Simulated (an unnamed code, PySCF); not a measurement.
System: CaCl$_{2}$, charge 0, multiplicity 3. 
Coordinates optimised at B3LYP-D3(BJ)/def2-TZVP (unnamed code):
```xyz
3

Ca     0.0888    -1.4184    -0.2058
Cl     0.9108     1.0270    -0.7913
Cl    -1.0152     0.6418     1.0334
```
Charge 0, spin multiplicity 3.

Dipole moments at this geometry, in debye (magnitudes).

```csv
level,program,dipole (D)
SVWN5/def2-TZVPD,unnamed code,2.81
M06-L/def2-TZVPD,PySCF,2.36
r2SCAN/def2-TZVPD,unnamed code,2.51
B97M-V/def2-TZVPD,unnamed code,[?]
B3LYP/def2-TZVPD,unnamed code,2.74
PBE0/def2-TZVPD,unnamed code,2.42
r2SCAN0/def2-TZVPD,unnamed code,2.54
M06-2X/def2-TZVPD,PySCF,3.13
wB97M-V/def2-TZVPD,unnamed code,2.85
CCSD(T)/def2-SVPD,unnamed code,[?]
```

Some entries are withheld; supply them.


- B97M-V/def2-TZVPD, dipole (D): 2.88
- CCSD(T)/def2-SVPD, dipole (D): 2.23
